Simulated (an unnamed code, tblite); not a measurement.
Cost and result up the ladder for AlMe2(NMe2) (C4H12AlN) (18 atoms). The state is a singlet with charge 0. Geometry: PBE-D4/def2-SVP.

```
atom    x (Å)    y (Å)    z (Å)
 Al1  -0.8357   0.1777   0.1732
  C2  -1.5269   1.9352  -0.3934
  H3  -1.3705   2.1137  -1.4790
  H4  -1.0218   2.7695   0.1398
  H5  -2.6148   2.0321  -0.1962
  C6  -1.8918  -1.2095   1.0938
  H7  -2.8970  -0.8368   1.3811
  H8  -1.3945  -1.5697   2.0198
  H9  -2.0468  -2.1027   0.4504
 N10   0.8994  -0.1907  -0.1826
 C11   1.8009   0.7376  -0.8367
 C12   1.5412  -1.4466   0.1536
 H13   2.6816   0.9917  -0.1955
 H14   1.2842   1.6879  -1.0825
 H15   2.2139   0.3240  -1.7903
 H16   0.8298  -2.1364   0.6521
 H17   1.9383  -1.9719  -0.7506
 H18   2.4105  -1.3051   0.8432
```

The unnamed code on 2 threads of AMD EPYC 7R13 on a shared host; xTB runs through tblite. Times are rough, summed over both states, and most runs start from the orbitals of an earlier one. PBE0-D4/def2-TZVP serves as the yardstick here, not as an exact answer. The other state is a triplet.

The xTB rows come from tblite. HOMO above LUMO, or a gap near zero within one spin, warns that the state may not be the lowest or that an electron is smeared out.

xTB has no spin-polarisation term.

| level | functions | wall time | vertical triplet (eV) | difference from PBE0-D4/def2-TZVP (eV) | remarks |
| --- | --- | --- | --- | --- | --- |
| GFN2-xTB | 41 | – | 4.22 | -0.32 | – |
| GFN1-xTB | 53 | – | 4.72 | 0.19 | – |
| PBE-D4/def2-TZVP | 264 | 14 s | 4.42 | -0.12 | gap within one spin near zero (triplet) |
| PBE0-D4/def2-TZVP | 264 | 27 s | 4.54 | 0.00 | – |
| r2SCAN-D4/def2-TZVP | 264 | 38 s | 4.41 | -0.13 | – |
